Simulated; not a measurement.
Start from `FC=C(Cl)Cl` and change one atom or group to get `F/C=C(\Cl)BS`.

PBE0-D4/def2-TZVP geometries, multiplicity 1. Each molecule was computed in one conformer, which needn't be the lowest.

```
                               property  `FC=C(Cl)Cl`
    HOMO energy (B3LYP/def2-TZVPP) / eV         -7.17
HOMO–LUMO gap (ωB97M-V/def2-TZVPP) / eV         11.30
  HOMO–LUMO gap (B3LYP/def2-TZVPP) / eV          6.50
    LUMO energy (B3LYP/def2-TZVPP) / eV         -0.67
      HOMO energy (PBE/def2-TZVPP) / eV         -6.14
  LUMO energy (ωB97M-V/def2-TZVPP) / eV          1.75
```

Give the same properties after the change, and the shifts. (Estimate.)

Computed: 
```csv
property,`F/C=C(\Cl)BS`,shift
HOMO energy (B3LYP/def2-TZVPP) / eV,-7.34,-0.17
HOMO–LUMO gap (ωB97M-V/def2-TZVPP) / eV,9.88,-1.42
HOMO–LUMO gap (B3LYP/def2-TZVPP) / eV,5.33,-1.17
LUMO energy (B3LYP/def2-TZVPP) / eV,-2.01,-1.34
HOMO energy (PBE/def2-TZVPP) / eV,-6.41,-0.27
LUMO energy (ωB97M-V/def2-TZVPP) / eV,0.20,-1.55
```

With PBE0 the HOMO falls by 0.18 eV and the LUMO falls by 1.41 eV, so the gap narrows by about 1.23 eV. PBE moves the HOMO by -0.27 eV and ωB97M-V by -0.12 eV.

B3LYP here is the variant with VWN-RPA as its local correlation; programs differ in this.

Positive LUMOs are unbound, so they and the gaps depend on the basis.

Wall-clock times of runs on species here (6 to 9 atoms): PBE0-D4/def2-TZVPP single point (2 runs), 1.6 to 3.6 s each; B97M-V/def2-TZVPP single point, 4.4 s; PBE0-D4/def2-TZVP relaxation (2 runs), 12 to 38 s each; PBE0-D4/def2-TZVP vibrational analysis, 51 s. They ran on 4 threads of Arm Neoverse V1 or Arm Neoverse V2. The hosts were shared, so the times are rough. The program was a development build.
